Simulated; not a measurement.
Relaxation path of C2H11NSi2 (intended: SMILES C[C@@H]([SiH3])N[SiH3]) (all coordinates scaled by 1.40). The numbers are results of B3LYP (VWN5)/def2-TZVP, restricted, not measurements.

```xyz
16

C     -1.6704    -1.3773     1.7771
C     -0.4390    -0.6470     0.1897
Si    -1.8189     1.0848    -1.2686
N      1.2637     0.1890     0.9925
Si     3.1627     0.2735    -0.6679
H     -2.1040    -0.2134     2.7143
H     -2.9399    -2.0704     1.2042
H     -0.8821    -2.4232     2.6157
H     -0.0811    -1.8660    -0.7127
H     -2.2902     2.7279    -0.1217
H     -0.7163     1.6770    -2.9016
H     -3.5537     0.1925    -1.9257
H      0.9909     1.5530     1.4508
H      2.7242     1.6006    -2.1782
H      4.8731     0.8997     0.2906
H      3.4811    -1.6007    -1.4587
```
Charge 0, spin multiplicity 1.

Energy above the end point at the optimiser's evaluations (trial steps that it rejected included):

| evaluation | kcal/mol |
|---|---|
| 1 | 582.86 |
| 4 | 173.41 |
| 7 | 40.76 |
| 11 | 0.73 |
| 14 | 0.30 |
| 17 | 0.18 |
| 20 | 0.13 |
| 23 | 0.10 |
| 26 | 0.07 |
| 30 | 0.02 |
| 33 | 0.00 |
| 36 | 0.00 |

Distances along the way (Å):

| evaluation | N4–Si5 | C2–Si3 | C1–C2 |
|---|---|---|---|
| 1 | 2.52 | 2.65 | 2.14 |
| 8 | 1.79 | 2.02 | 1.58 |
| 15 | 1.72 | 1.91 | 1.53 |
| 22 | 1.72 | 1.91 | 1.53 |
| 29 | 1.72 | 1.91 | 1.54 |
| 36 | 1.72 | 1.91 | 1.53 |

Outcome: the intended bonds are there; minimum (C1).
